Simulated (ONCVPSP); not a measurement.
An odd input for ONCVPSP 4.0.1 (americium (Am))

Command:

```bash
oncvpsp.x < Am.dat > Am.out
```

Input:

```
# ATOM AND REFERENCE CONFIGURATION
# atsym  z   nc   nv     iexc    psfile
  Am 95.00   13    5        3      upf
#
#   n    l    f
    1    0    2.00
    2    0    2.00
    2    1    6.00
    3    0    2.00
    3    1    6.00
    3    2   10.00
    4    0    2.00
    4    1    6.00
    4    2   10.00
    4    3   14.00
    5    0    2.00
    5    1    6.00
    5    2   10.00
    5    3    6.00
    6    0    2.00
    6    1    6.00
    6    2    1.00
    7    0    2.00
#
# PSEUDOPOTENTIAL AND OPTIMIZATION
# lmax
    3
#
#   l,   rc,      ep,       ncon, nbas, qcut
    0    2.05    0.00    4    7    5.10
    1    2.25    0.00    4    8    7.10
    2    2.80    0.00    4    8    4.10
    3    1.85    0.00    4    8    9.50
#
# LOCAL POTENTIAL
# lloc, lpopt,  rc(5),   dvloc0
    4    5    1.85    4.00
#
# VANDERBILT-KLEINMAN-BYLANDER PROJECTORs
# l, nproj, debl
    0    2    0.80
    1    3    4.00
    2    2   15.00
    3    2    3.70
#
# MODEL CORE CHARGE
# icmod, fcfact, rcfact
    3    4.75    1.70
#
# LOG DERIVATIVE ANALYSIS
# epsh1, epsh2, depsh
   -3.00    5.00    0.02
#
# OUTPUT GRID
# rlmax, drl
    6.00    0.01
#
# TEST CONFIGURATIONS
# ncnf
    4
# nvcnf
#   n    l    f
    5
    5    3    7.00
    6    0    2.00
    6    1    6.00
    6    2    0.00
    7    0    2.00
#
    5
    5    3    7.00
    6    0    2.00
    6    1    6.00
    6    2    0.00
    7    0    1.00
#
    5
    5    3    7.00
    6    0    2.00
    6    1    6.00
    6    2    0.00
    7    0    0.00
#
    6
    5    3    7.00
    6    0    2.00
    6    1    6.00
    6    2    0.00
    7    0    1.00
    7    1    1.00
#
```

This is an input that runs to its end, with one change: debl of l = 2 set to 15.00 Ha.

**Question.** How does the run end?

**Answer.** The program runs through. Ghost flags: none; the largest excitation error among the 4 tests with output is 37.3 meV, as for the unchanged input.

```
   4   2 10.0000  -30.74631696
   4   3 14.0000  -16.70639602
   5   0  2.0000  -13.48359076
   5   1  6.0000   -9.05178635
   5   2 10.0000   -4.58591666
   5   3  7.0000   -0.59880528   -0.60045063   -1.65D-03
   6   0  2.0000   -2.38238890   -2.37710846    5.28D-03
   6   1  6.0000   -1.34980150   -1.34843188    1.37D-03

    Total energies and differences
      AE_ref= -3.03754039D+04  AE_tst= -3.03748094D+04  dif=  5.94D-01
      PS_ref= -8.35824461D+01  PS_tst= -8.29867695D+01  dif=  5.96D-01
      PSP excitation error= -1.24D-03

Test configuration 4

   n   l     f        eae           eps        diff
   1   0  2.0000-4614.63572717
   2   0  2.0000 -873.58891879
   2   1  6.0000 -716.81229441
   3   0  2.0000 -222.83769092
   3   1  6.0000 -179.69707664
   3   2 10.0000 -144.26010350
   4   0  2.0000  -57.82429885
   4   1  6.0000  -43.76105330
   4   2 10.0000  -30.30618694
   4   3 14.0000  -16.26645663
   5   0  2.0000  -13.04343325
   5   1  6.0000   -8.61128225
   5   2 10.0000   -4.14464124
   5   3  7.0000   -0.15735435   -0.15852017   -1.17D-03
   6   0  2.0000   -1.93707690   -1.93208572    4.99D-03
   6   1  6.0000   -0.90617764   -0.90504093    1.14D-03
   7   0  1.0000   -0.18711412   -0.18686579    2.48D-04
   7   1  1.0000   -0.06426113   -0.06425118    9.95D-06

    Total energies and differences
      AE_ref= -3.03754039D+04  AE_tst= -3.03753825D+04  dif=  2.14D-02
      PS_ref= -8.35824461D+01  PS_tst= -8.35598109D+01  dif=  2.26D-02
      PSP excitation error= -1.22D-03
```

Timing: of two timed runs behind this, the shorter took 6.2 s of wall time and the longer 6.3 s, on one thread (processor not recorded).
